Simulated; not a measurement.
Q: Coulomb parameter of the 5f shell of the berkelium ion Bk3+ in the model configuration [Rn] 5f6.5 7p1.5, as a second difference U = [E(n + 0.5) + E(n - 0.5) - 2 E(n)] / (0.5)^2 with all orbitals relaxed. "Bare": the charge of the atom changes with n. "Screened": the 7p shell takes up the change at fixed total charge, which measures U(5f,5f) + U(7p,7p) - 2 U(5f,7p). Calculated with a radial shooting solver on a logarithmic mesh with Libxc functionals: scalar-relativistic Kohn-Sham, r2SCAN, spin-unpolarised, spherical densities, finite nucleus; meta-GGA in the generalised Kohn-Sham scheme; Fermi nuclear charge, rms radius 5.82 fm (estimated from 0.836 A^(1/3) + 0.57 fm). Estimate both.

A: U(bare) = 15.841 eV, U(screened by 7p) = 6.088 eV, against the Slater integral F0(5f,5f) = 22.519 eV with frozen orbitals.

Cost: 5 timed runs behind this needed 0.14 to 0.16 s of wall time each (median 0.15 s), on one thread (processor not recorded).
